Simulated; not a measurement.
Reactions of `CC(F)[SiH3]`.

Program: an electronic-structure code. Geometries: PBE0-D4/def2-TZVP. ΔE: electronic, gas phase. CCSD(T)/CBS adds triple-zeta CCSD(T) − MP2 to the extrapolated MP2 energy (def2 sets, frozen cores). This one scheme is used for every species. def2 core potentials past Kr. For Hf outer-core shells are correlated without core-valence functions, which leaves a few kJ/mol of doubt a bond. Each species was taken in one conformer, which may not be the lowest.

Q: Order these by ΔE at CCSD(T)/CBS, lowest first. (An estimate is asked.)
A. `CC(F)[SiH3]` + `C=CC[O][AlH2]` → `C=CCO[SiH3]` + `C[CH](F)[AlH2]`
B. `CC(F)[SiH3]` + H–F → `CC(F)F` + SiH₄
C. `CC(F)[SiH3]` + CH₃NH₂ → `CN[SiH3]` + `CCF`
D. `CC(F)[SiH3]` + H₂O → `CC(O)[SiH3]` + H–F
E. `CC(F)[SiH3]` + `CCC1=C[SiH2]1` → `[SiH3]C1=C[SiH2]1` + `CCC(C)F`
F. `CC(F)[SiH3]` + `[OH][Hf]([Cl])([Cl])[Cl]` → `C[O][Hf]([Cl])([Cl])[Cl]` + `FC[SiH3]`
G. `CC(F)[SiH3]` + `C=C[SiH](C)O` → `C=C[SiH](C)O[SiH3]` + `CCF`

A: G (-31.9 kcal/mol), C (-16.5 kcal/mol), E (-10.6 kcal/mol), D (+0.6 kcal/mol), B (+3.6 kcal/mol), F (+13.2 kcal/mol), A (+15.5 kcal/mol).

Largest T1 diagnostic: 0.014, for `C[O][Hf]([Cl])([Cl])[Cl]`.

Wall times of runs on species here: PBE0-D4/def2-TZVP vibrational analysis (17 runs), 0.8 s to 7.6 min each. They ran on 2 to 4 threads of various Arm Neoverse and Intel Xeon processors (where recorded), plus one NVIDIA H100 GPU for one of the runs. Some shared hosts and GPUs; development build.
